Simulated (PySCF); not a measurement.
Isomers of CH3B3. Gas-phase values, no solvent. One relaxed conformer stands for each flexible species; it need not be the lowest. Strings in code marks are SMILES.

The four lowest singlet excitations (Tamm–Dancoff). All values below come from ωB97X-D3(BJ)/def2-TZVP // PBE0-D3(BJ)/def2-TZVP in PySCF. Excitations are Tamm–Dancoff values on a coarser integration grid. The basis has no diffuse functions, so Rydberg states are missing or too high.

```csv
state,energy (eV),wavelength (nm),oscillator strength
S1,4.22,294,0.008
S2,4.39,282,0.008
S3,4.48,277,0.024
S4,4.85,256,0.003
```

Task: Identify which member gives these states.
(A) `B1B2BC12`
(B) `CB1B=B1`
(C) `BB1B=C1`
(D) `BC1=BB1`

Result: D, `BC1=BB1`
